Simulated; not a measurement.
Species: Co3+. Configuration: [Ar] 3d6. All-electron calculation, non-relativistic Kohn-Sham, r2SCAN, spin-polarised, spherical densities, point nucleus; open shells are filled with parallel spins first; meta-GGA in the generalised Kohn-Sham scheme. Program: a radial shooting solver on a logarithmic mesh with Libxc functionals.

Radial electron density D(r) = 4 pi r^2 rho(r):

r (bohr),D(r) (e/bohr),spin D(r)
0.005305,3.550,-0.000191
0.006078,4.469,-0.000240
0.006908,5.521,-0.000297
0.007914,6.864,-0.000369
0.008995,8.365,-0.000450
0.01031,10.23,-0.000550
0.01171,12.25,-0.000659
0.01331,14.53,-0.000782
0.01525,17.19,-0.000927
0.01733,19.86,-0.00107
0.01986,22.78,-0.00124
0.02257,25.48,-0.00139
0.02586,28.11,-0.00155
0.02939,30.17,-0.00169
0.0334,31.64,-0.00182
0.03827,32.40,-0.00191
0.04349,32.27,-0.00194
0.04983,31.27,-0.00185
0.05664,29.71,-0.00150
0.06489,27.81,-0.000504
0.07375,26.28,0.00168
0.08382,25.49,0.00629
0.09603,25.90,0.0162
0.1091,27.57,0.0340
0.125,30.43,0.0687
0.1421,33.43,0.125
0.1628,35.87,0.222
0.1851,36.49,0.364
0.2103,34.90,0.569
0.241,30.86,0.877
0.2739,25.65,1.26
0.3138,20.07,1.77
0.3566,16.17,2.33
0.4086,14.37,2.97
0.4643,14.83,3.55
0.5278,16.47,4.03
0.6046,18.07,4.32
0.6872,18.34,4.32
0.7873,16.86,4.02
0.8948,14.13,3.53
1.025,10.56,2.86
1.165,7.317,2.19
1.324,4.646,1.57
1.517,2.619,1.01
1.724,1.408,0.607
1.976,0.6693,0.317
2.245,0.3048,0.152
2.572,0.1184,0.0599
2.924,0.04283,0.0210
3.323,0.01330,0.00611
3.807,0.003147,0.00128
4.327,0.0006505,0.000225

D(r) has 3 maxima, at r = 0.0398, 0.181, 0.660 bohr, and minima at 0.0865, 0.422 bohr, inside which lie 2.12, 10.74 electrons.

The calculation behind this took 0.18 s on one thread (processor not recorded).
